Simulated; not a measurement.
The protactinium ion Pa14+, configuration [Xe] 4f14 5d9.

All-electron calculation, scalar-relativistic Kohn-Sham, exchange-only LDA, spin-polarised, spherical densities, point nucleus; open shells are filled with parallel spins first (spin-orbit coupling, left out, can overturn this in heavy ions). Program: a radial shooting solver on a logarithmic mesh with Libxc functionals.

Energy parts (hartree):
total: -27129.3214
kinetic: 31809.0702
electron-nucleus: -67958.9710
Hartree: 9452.4069
exchange: -431.8275

Orbitals (lengths in bohr, moments of r in powers of bohr; r(max) is where P^2 peaks; r(90%) holds 90 % of the orbital's charge):
orbital  occ.  eigenvalue (hartree)  r(90%)  <1/r>    r(max)      <r>
1s up       1             -4160.111  0.0257  120.6  0.008280  0.01387
1s down     1             -4160.111  0.0257  120.6  0.008280  0.01387
2s up       1             -781.5228  0.0909  28.39   0.04911  0.05825
2s down     1             -781.5150  0.0909  28.39   0.04911  0.05825
2p up       3             -652.9556  0.0885  23.81   0.04185  0.05414
2p down     3             -652.9487  0.0885  23.81   0.04185  0.05414
3s up       1             -202.8519   0.221  10.47    0.1389   0.1503
3s down     1             -202.8475   0.221  10.47    0.1389   0.1503
3p up       3             -167.0822   0.231  9.179    0.1415   0.1543
3p down     3             -167.0775   0.231  9.179    0.1415   0.1543
3d up       5             -135.5859   0.217  8.530    0.1155   0.1403
3d down     5             -135.5795   0.217  8.530    0.1155   0.1403
4s up       1             -57.49532   0.466  4.568    0.3095   0.3258
4s down     1             -57.48718   0.466  4.568    0.3095   0.3258
4p up       3             -45.79731   0.506  4.026    0.3304   0.3505
4p down     3             -45.78909   0.506  4.026    0.3304   0.3505
4d up       5             -33.87835   0.538  3.639    0.3335   0.3638
4d down     5             -33.86881   0.538  3.639    0.3335   0.3637
4f up       7             -21.17817   0.560  3.297    0.2899   0.3608
4f down     7             -21.16790   0.559  3.298    0.2899   0.3606
5s up       1             -18.96360   0.949  2.076    0.6425   0.6739
5s down     1             -18.92713   0.948  2.077    0.6422   0.6735
5p up       3             -15.27837    1.06  1.808    0.7114   0.7517
5p down     3             -15.23759    1.06  1.810    0.7111   0.7515
5d up       5             -11.30111    1.23  1.540    0.7976   0.8582
5d down     4             -11.25887    1.23  1.540    0.7973   0.8584

The highest occupied level is 5d down at -306.37 eV. Summed over all electrons, <r^2> = 17.48 bohr^2, which gives a Langevin (diamagnetic) susceptibility term of -13.8 x 10^-6 cm^3/mol. Spin moment in Bohr magnetons: 1.

Time and hardware: the calculation behind this took 0.31 s on one thread (processor not recorded).
